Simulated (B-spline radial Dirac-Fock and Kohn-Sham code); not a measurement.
Internal conversion coefficients of Cm at 86.5 keV

Z = 96 (curium), transition energy 86.5 keV. Level of theory: a Dirac-Hartree-Slater potential of the neutral atom with a Latter tail (no hole, which puts coefficients of high multipoles low close above an edge), finite nucleus with surface currents; a B-spline atomic structure program. The K shell is not open to conversion at this energy. Subshells that would emit electrons below 1 keV are left out.

```
subshell  electron energy (keV)       E3     E4        M3     M4        M5
      L1                  61.97     19.5    251       903   7010     53100
      L2                  62.85      458   6710       109   1010      8980
      L3                  67.53      261   3680      2080  45000    692000
      M1                  80.16     7.30    113       315   3210     32400
      M2                  80.56      145   2560      40.9    466      5130
      M3                  81.66     81.1   1260       688  17700    333000
      M4                  82.28     4.68    602      11.3    367      8710
      M5                  82.49     7.14    563      10.5   1710     79000
      N1                  84.82     2.27   36.7      95.6   1030     11100
      N2                  85.00     41.9    773      12.3    147      1710
      N3                  85.29     23.2    368       199   5350    105000
      N4                  85.58     1.50    198      3.72    125      3060
      N5                  85.64     2.30    186      3.42    570     27200
      N6                  86.02  0.00481  0.283    0.0110   1.57      95.1
      N7                  86.03  0.00233  0.675  0.000487  0.695       204
   total                            1080  17700      4560  85800  1.40e+06
```

Task: For a pure M5 transition, what fraction of decays emits a photon?

Result: 1/(1 + α) = 7.12e-07 with the total α = 1.40e+06; the total includes the outer subshells that are not listed.

Values without a named source are computed, but for edge energies of neutral atoms, which are taken from tables.
